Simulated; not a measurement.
Reaction (cleavage of the Sn–Al bond): `[CH3][SnH2][AlH][F]` + HCl → `[CH3][SnH2][Cl]` + `[F][AlH2]`

Program: an electronic-structure code. Geometries: PBE0-D4/def2-TZVP. ΔE: electronic, gas phase. CBS: MP2 limit from def2 TZ/QZ plus the TZ coupled-cluster correction, frozen cores. This one scheme is used for every species. Functionals use def2-TZVPP. def2 core potentials past Kr. For Sn outer-core shells are correlated without core-valence functions, which leaves a few kJ/mol of doubt a bond. Each species was taken in one conformer, which may not be the lowest.

| level | ΔE (kJ/mol) |
| --- | --- |
| revPBE-D4 | -52.2 |
| r2SCAN0-D4 | -59.5 |
| B2PLYP | -62.1 |
| r2SCAN0 | -59.8 |
| CAM-B3LYP | -64.4 |
| SCS-MP2/def2-TZVPP | -63.6 |
| MP2/CBS(def2) | -63.7 |
| CCSD/CBS(def2) | -60.3 |

Problem. What does CCSD(T)/CBS give? (Best estimate.)

Solution. The calculation gave: -58.6 kJ/mol. The listed levels differ from it by 6.4, -0.9, -3.5, -1.2, -5.8, -5.0, -5.1, -1.7 kJ/mol.

Largest T1 diagnostic among the species: 0.013.

In def2-TZVPP, CCSD(T) changes the Hartree–Fock value by +26.8 kJ/mol (the triples alone add +1.7 kJ/mol) and MP2 changes it by +21.6 kJ/mol. Leaving LDA and LC-ωPBE aside and taking each functional with its dispersion term where it has one, the values, not all of them listed here, spread over 29.5 kJ/mol, from B97M-V to PBE-D4. LDA lies +8.0 kJ/mol from PBE without D4.

CCSD(T)/CBS has its own doubt, a few kJ/mol and more with outer-core shells, so smaller differences from it don't rank the levels.

Wall times of runs on species here (2 to 10 atoms): revPBE-D4/def2-TZVPP single point (4 runs), 0.2 to 1.8 s each; PBE0-D4/def2-TZVPP single point (4 runs), 0.2 to 2.1 s each; B97M-V/def2-TZVPP single point (4 runs), 0.7 to 5.5 s each; PBE0-D4/def2-TZVP vibrational analysis (4 runs), 1.5 to 82 s each. They ran on 2 to 4 threads of Arm Neoverse V2 or Intel Xeon Platinum 8488C (where recorded). Some hosts were shared with other jobs. The program was a development build.
